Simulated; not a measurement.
Reactions of CH3Cl2STa (`[CH3][Ta](=[S])([Cl])[Cl]`).

Gas-phase electronic energies from the program, PBE0-D4/def2-TZVP geometries. CCSD(T)/CBS is the MP2 limit (def2-TZVPP, def2-QZVPP) plus CCSD(T) − MP2 in def2-TZVPP, frozen cores. This one scheme is used for every species. Functionals use def2-TZVPP. B3LYP here is the variant with VWN-RPA as its local correlation; programs differ in this. Elements past krypton have def2 core potentials. For Ta, Y outer-core shells are correlated without core-valence functions, which leaves a few kJ/mol of doubt a bond. One conformer a species, not always the lowest.

```csv
reaction,CCSD(T)/CBS(def2) (eV)
`[CH3][Ta](=[S])([Cl])[Cl]` + `NC[SiH2]N` → `[NH2][Ta](=[S])([Cl])[Cl]` + `CC[SiH2]N`,-1.57
`[CH3][Ta](=[S])([Cl])[Cl]` + `C[CH2][Al]([OH])[F]` → `[CH3][Ta]([F])(=[S])[Cl]` + `C[CH2][Al]([OH])[Cl]`,0.16
`[CH3][Ta](=[S])([Cl])[Cl]` + HCl → `[S]=[Ta]([Cl])([Cl])[Cl]` + CH₄,-1.71
`[CH3][Ta](=[S])([Cl])[Cl]` + NH₃ → `[CH3][Ta]([NH2])(=[S])[Cl]` + HCl,0.61
`[CH3][Ta](=[S])([Cl])[Cl]` + `ClC1=C[SiH2]1` → `[S]=[Ta]([Cl])([Cl])[Cl]` + `CC1=C[SiH2]1`,?
`[CH3][Ta](=[S])([Cl])[Cl]` + `[OH][Y]([Cl])[Cl]` → `[OH][Ta](=[S])([Cl])[Cl]` + `[CH3][Y]([Cl])[Cl]`,?
`[CH3][Ta](=[S])([Cl])[Cl]` + NH₃ → `[NH2][Ta](=[S])([Cl])[Cl]` + CH₄,-1.20
`[CH3][Ta](=[S])([Cl])[Cl]` + H₂O → `[OH][Ta](=[S])([Cl])[Cl]` + CH₄,?
`[CH3][Ta](=[S])([Cl])[Cl]` + H–F → `[CH3][Ta]([F])(=[S])[Cl]` + HCl,-0.03
```

(1) Fill in the missing values. (An estimate is asked.)

Largest T1 diagnostic: 0.020, for `[CH3][Ta]([NH2])(=[S])[Cl]`.

## Answers

(1) Computed: `[CH3][Ta](=[S])([Cl])[Cl]` + `ClC1=C[SiH2]1` → `[S]=[Ta]([Cl])([Cl])[Cl]` + `CC1=C[SiH2]1`: -1.94 eV; `[CH3][Ta](=[S])([Cl])[Cl]` + `[OH][Y]([Cl])[Cl]` → `[OH][Ta](=[S])([Cl])[Cl]` + `[CH3][Y]([Cl])[Cl]`: +0.58 eV; `[CH3][Ta](=[S])([Cl])[Cl]` + H₂O → `[OH][Ta](=[S])([Cl])[Cl]` + CH₄: -1.57 eV.

Wall times of runs on species here (2 to 13 atoms): CCSD(T)/def2-QZVPP single point (5 runs), 0.75 to 10 s each on 2 threads; PBE0-D4/def2-TZVP vibrational analysis (18 runs), 0.8 s to 3.3 min each on 2 to 4 threads, plus one NVIDIA H100 GPU for one of the runs. They ran on various AMD EPYC and Arm Neoverse processors (where recorded). Some hosts and some GPUs were shared, so the times are rough. The program was a development build.
